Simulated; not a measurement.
Polarisabilities and homonuclear dispersion coefficients (atomic units). Level of theory: scalar-relativistic Kohn-Sham, LB94 model potential, spin-polarised, spherical densities, finite nucleus; open shells are filled with parallel spins first (spin-orbit coupling, left out, can overturn this in heavy ions); Fermi nuclear charge, rms radius of each element as measured or else 0.836 A^(1/3) + 0.57 fm (a radial shooting solver on a logarithmic mesh with Libxc functionals). Response by self-consistent Sternheimer equations with the Hartree and adiabatic LDA kernel, the relativistic mass of each level held fixed and spin-orbit coupling left out. For heavy and open-shell atoms this level of theory can miss by tens of per cent. "Uncoupled" leaves out the induced potential. Quadrupole and octupole values are given only where no p, d or f shell is open.

species      configuration  alpha1 (bohr^3)  alpha1, uncoupled  alpha2 (bohr^5)  alpha3 (bohr^7)     C6     C8  recommended alpha1
Er2+             [Xe] 4f12            7.256              16.55                -                -  38.09      -                   -
Gd2+          [Xe] 4f7 5d1            11.32              17.61                -                -  67.40      -                   -
Lr2+         [Rn] 5f14 7s1            19.83              32.24            318.7             1169  138.2   5011                   -
Hg2+        [Xe] 4f14 5d10            7.703              12.92            41.66            176.1  50.48  892.3                   -
As       [Ar] 3d10 4s2 4p3            31.05              44.54                -                -  256.7      -            30 +/- 1
Sg+      [Rn] 5f14 6d3 7s2            30.93              58.20                -                -  321.9      -                   -
Rn3+              [Hg] 6p3            11.00              17.89                -                -  79.59      -                   -

Recommended values: Schwerdtfeger and Nagle, table of static dipole polarisabilities (2023 update), measured or computed.

Run times: 7 timed runs behind this took 1 to 2.8 s of wall time each (median 1.9 s), on one thread (processor not recorded).
